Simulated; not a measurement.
CH8O2Si2 can be A, `C[SiH](O)O[SiH3]`, or B, `OC[SiH2][SiH2]O`.

Computed with an electronic-structure code on PBE0-D4/def2-TZVP structures; ΔE is electronic, products minus reactants. CCSD(T)/CBS is the MP2 limit (def2-TZVPP, def2-QZVPP) plus CCSD(T) − MP2 in def2-TZVPP, frozen cores. DFT in def2-TZVPP. B3LYP here is the variant with VWN-RPA as its local correlation; programs differ in this. One conformer a species, not always the lowest.

A:

```xyz
13

C    -1.0325    0.9904    1.2857
Si   -1.0190   -0.0181   -0.2636
O    -1.3709   -1.5597    0.1859
O     0.4391    0.0605   -1.0038
Si    2.0332   -0.2601   -0.8452
H    -2.0188    0.9619    1.7545
H    -0.7829    2.0324    1.0734
H    -0.3052    0.6032    2.0040
H    -1.9971    0.4583   -1.2741
H    -1.5230   -2.2044   -0.5061
H     2.4948    0.0370    0.5377
H     2.7805    0.5896   -1.8049
H     2.3018   -1.6911   -1.1436
```

B:

```xyz
13

O    -0.8223    0.6114   -2.6096
C    -0.8325    0.6326   -1.1923
Si    0.7740   -0.1324   -0.5473
Si    0.7292   -0.2048    1.8001
O    -0.4993   -1.1651    2.3629
H    -1.6371    1.0068   -2.9295
H    -0.9130    1.6563   -0.7989
H    -1.6802    0.0662   -0.7803
H     1.9450    0.6645   -1.0078
H     0.9114   -1.5190   -1.0777
H     0.4590    1.1394    2.3723
H     2.0541   -0.6695    2.3075
H    -0.4883   -2.0864    2.1005
```

Problem. Which isomer does CCSD(T)/CBS put lower? Give the gap. (Estimate.)

Solution. Computed: A, by 354.9 kJ/mol.

Problem. Give E(B) − E(A) in kJ/mol with B3LYP-D4, HF/def2-TZVPP, PBE0-D4, ωB97M-V, B3LYP, MP2/def2-TZVPP, PBE-D4. (Estimate.)

Solution. The program gave: B3LYP-D4 348.3, HF/def2-TZVPP 381.0, PBE0-D4 328.2, ωB97M-V 354.7, B3LYP 345.8, MP2/def2-TZVPP 369.2, PBE-D4 312.0. None reverses the order clearly.

Largest T1 diagnostic: 0.012.

In def2-TZVPP, CCSD(T) changes the Hartree–Fock value by −27.8 kJ/mol (the triples alone add −4.4 kJ/mol) and MP2 changes it by −11.8 kJ/mol. From PBE to PBE0 (25 % exact exchange), in def2-TZVPP and without D4, E(B) − E(A) moves by +16.4 kJ/mol.

Wall-clock times of runs on species here (13 atoms): PBE-D4/def2-TZVPP single point (2 runs), 1.9 to 2.7 s each on 2 to 4 threads, plus one NVIDIA H100 GPU for one of the runs; wB97M-V/def2-TZVPP single point (2 runs), 8 to 13 s each on 2 to 4 threads, plus one NVIDIA H100 GPU for one of the runs; MP2/def2-QZVPP single point (2 runs), 5.5 to 28 s each on 2 to 4 threads, plus one NVIDIA H100 GPU for one of the runs; PBE0-D4/def2-TZVP vibrational analysis, 3.7 min on 4 threads. They ran on AMD EPYC 7R13 or Arm Neoverse V2 (where recorded). Some hosts and some GPUs were shared, and the program was a development build.
